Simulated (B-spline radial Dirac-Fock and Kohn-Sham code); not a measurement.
## No⁶⁵⁺: eigenvalues, ΔSCF and the reference

System: the No⁶⁵⁺ ion in the configuration 1s2 2s2 2p6 3s2 3p6 3d10 4s2 4p6 4d1.

The density-functional columns are spherical, spin-unpolarised Dirac-Kohn-Sham results without Breit or QED terms: −ε is minus the orbital energy of the initial state and ΔSCF the difference of two total energies. The reference in the last column comes from Dirac-Fock (average of configuration) total-energy differences with a finite nucleus, the Breit interaction including its frequency dependence, and self-energy and vacuum-polarisation corrections. All numbers are from a radial atomic solver, in eV; a selection of levels is shown. For the 1s level of heavy atoms much of the gap between ΔSCF and the reference is the Breit and QED part, -1070.0 eV here; for other levels the error of the functional can be larger.

```
     level    LDA −ε  LDA ΔSCF  Dirac-Fock
    K (1s)  153405.6  154372.8    153291.7
   L1 (2s)   33083.0   33306.1     33300.0
L2 (2p1/2)   32214.6   32499.4     32334.5
L3 (2p3/2)   25724.2   25939.1     25916.1
   M1 (3s)   11431.8   11521.9     11584.1
M2 (3p1/2)   11037.0   11133.6     11156.7
M3 (3p3/2)    9451.0    9534.2      9572.2
M4 (3d3/2)    8850.5    8947.2      8937.6
M5 (3d5/2)    8546.1    8638.8      8637.9
   N1 (4s)    5452.1    5498.8      5509.9
N2 (4p1/2)    5273.3    5321.1      5304.1
N3 (4p3/2)    4729.8    4772.6      4767.0
 N4,5 (4d)    4400.7    4445.1      4438.1
```

Values without a named source are computed, but for edge energies of neutral atoms, which are taken from tables.
